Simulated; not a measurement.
Two structures of C₂H₉ClSi, singlet, reached by relaxing down either side of one saddle point (PBE0-D4/def2-TZVP). Energies are electronic, without zero-point energy. Program: an electronic-structure code. Basis: def2-TZVPP and def2-QZVPP. Cores are frozen in the correlated methods. Extrapolation: Hartree–Fock as exp(−7.88 √X), correlation as X^−2.97. First:

```tsv
atom	x (Å)	y (Å)	z (Å)
Si1	0.4023	-0.7243	0.1989
C2	0.8159	0.7738	1.2343
H3	-0.9159	-1.2790	0.6589
H4	1.3997	-1.8070	0.4248
C5	0.2787	-0.3162	-1.6192
H6	-2.3297	-0.1058	0.4873
Cl7	-3.1215	0.8859	0.2631
H8	0.8674	0.5180	2.2949
H9	1.7823	1.1909	0.9402
H10	0.0584	1.5513	1.1083
H11	1.2294	0.0727	-1.9925
H12	-0.4894	0.4413	-1.7935
H13	0.0226	-1.2014	-2.2055
```

Second:

```tsv
atom	x (Å)	y (Å)	z (Å)
Si1	-0.8224	-1.5295	-0.4126
C2	0.7371	1.6290	1.5814
H3	-1.3060	-2.8162	-0.9703
H4	0.0219	-1.7947	0.7773
C5	0.0834	-0.5308	-1.6885
H6	-0.2947	1.6456	1.2314
Cl7	-2.4826	-0.4892	0.2339
H8	0.9917	0.6219	1.9111
H9	1.4061	1.9289	0.7745
H10	0.8476	2.3211	2.4156
H11	0.4146	0.4209	-1.2689
H12	-0.5593	-0.3273	-2.5474
H13	0.9626	-1.0796	-2.0376
```

**Question.** Which bonds change from the first to the second?

**Answer.** C₂H₈Si (C[SiH2]C) + HCl → CH₅ClSi ([CH3][SiH2][Cl]) + CH₄; bonds formed: Si1–Cl7, C2–H6; bonds broken: Si1–C2, H6–Cl7.

**Question.** Give the saddle point's structure and its height above each. (To be estimated.)

**Answer.** By the calculation: 169.6 kJ/mol above the first and 273.9 kJ/mol above the second (CCSD(T) at an estimated basis limit (MP2 extrapolated from triple and quadruple zeta, plus CCSD(T) − MP2 in triple zeta)).
Si1  (-0.034, -0.780, 0.050)
C2  (0.416, 0.842, 1.387)
H3  (-0.952, -1.758, 0.657)
H4  (1.335, -1.262, 0.426)
C5  (0.051, -0.436, -1.769)
H6  (-0.678, 0.738, 0.802)
Cl7  (-2.251, 0.640, -0.003)
H8  (0.643, 0.187, 2.225)
H9  (1.309, 1.139, 0.840)
H10  (-0.050, 1.751, 1.786)
H11  (0.276, 0.619, -1.938)
H12  (-0.909, -0.641, -2.241)
H13  (0.844, -1.039, -2.221)
(Å)

T1 diagnostic: at most 0.011.

Labels in which every atom is bracketed show which atoms are joined, not bond orders.

For scale, one of the runs: CCSD(T)/def2-TZVPP, 272 basis functions, launched by `dft run in.yaml --threads 8 --pin off --events-out ev --progress --plain --max-ram 19148MiB`. Time: 86 s of wall clock on 8 CPU threads of an Arm Neoverse V2; the host was shared. Peak host memory: 6.9 GiB.
